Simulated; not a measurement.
## A rate constant, worked out

An elementary step of C2H8AlClO, closed shell (C₂H₆AlCl ([CH3][Al]([CH3])[Cl]) + H₂O → CH₄AlClO ([CH3][Al]([OH])[Cl]) + CH₄; Al–C, H–O broken or loosened, Al–O, C–H formed or tightened). The start structure is the complex of the reactants, bound by 0.92 eV, and the electronic barrier above it is 0.871 eV by CCSD(T) at an estimated basis limit (MP2 extrapolated from triple and quadruple zeta, plus CCSD(T) − MP2 in triple zeta). Computed with an electronic-structure code (basis: def2-TZVPP and def2-QZVPP); correlated methods freeze the cores. Extrapolation: Hartree–Fock as exp(−7.88 √X), correlation as X^−2.97. Harmonic wavenumbers at PBE0-D4/def2-TZVP, in cm⁻¹:

Start: 91, 108, 125, 129, 160, 170, 181, 193, 368, 416, 513, 564, 603, 615, 645, 701, 728, 752, 1223, 1224, 1439, 1444, 1447, 1453, 1622, 3025, 3034, 3101, 3108, 3111, 3119, 3742, 3869.

Saddle: 1240i, 76, 93, 128, 146, 173, 189, 357, 439, 471, 529, 587, 608, 660, 687, 707, 758, 777, 1226, 1249, 1347, 1439, 1443, 1448, 1463, 1911, 3022, 3042, 3090, 3123, 3128, 3143, 3871.

**Question.** Work out the transition-state-theory rate constant at 700 K from these numbers alone (harmonic vibrations; rotation, path degeneracy and anharmonicity left out), and the Wigner tunnelling factor. Use 1 cm⁻¹ = 1.2398 × 10⁻⁴ eV and k_B = 8.617 × 10⁻⁵ eV/K.

**Answer.** Zero-point energies, half the sums: start 43023/2 cm⁻¹ = 2.6671 eV; saddle, real modes only, 41330/2 cm⁻¹ = 2.5621 eV.
Barrier with zero-point energy: 0.871 + 2.5621 − 2.6671 = 0.7660 eV.
k_BT = 0.06032 eV, so the barrier is 12.70 k_BT.
Vibrational partition functions from the zero-point level, ln q = −Σ ln(1 − exp(−hν/k_BT)): start 15.268, saddle 13.367.
k = (k_BT/h) exp(ln q‡ − ln q) exp(−E0/k_BT), with log₁₀(k_BT/h in s⁻¹) = 13.16: log₁₀ k = 13.16 + (-1.901 − 12.70)/2.3026 = 6.82, so k ≈ 7 × 10^(6) s⁻¹.
Wigner factor: 1 + (hν‡/k_BT)²/24 = 1 + (2.55)²/24 = 1.27. A change of 1 kcal/mol (0.043 eV) in the barrier would change k by a factor of 2.1 at this temperature.

T1 diagnostic: at most 0.010.

The step is the kind of ligand exchange by which a precursor binds to a hydroxyl group, or is hydrolysed, in atomic layer deposition of oxides.

Labels in which every atom is bracketed show which atoms are joined, not bond orders.

For scale, one of the runs: CCSD(T)/def2-TZVPP, 289 basis functions, launched by `dft run in.yaml --threads 8 --pin off --events-out ev --progress --plain --max-ram 19148MiB`. Time: 2.3 min of wall clock on 8 CPU threads of an Arm Neoverse V1; the host was shared. Peak host memory: 8.8 GiB.
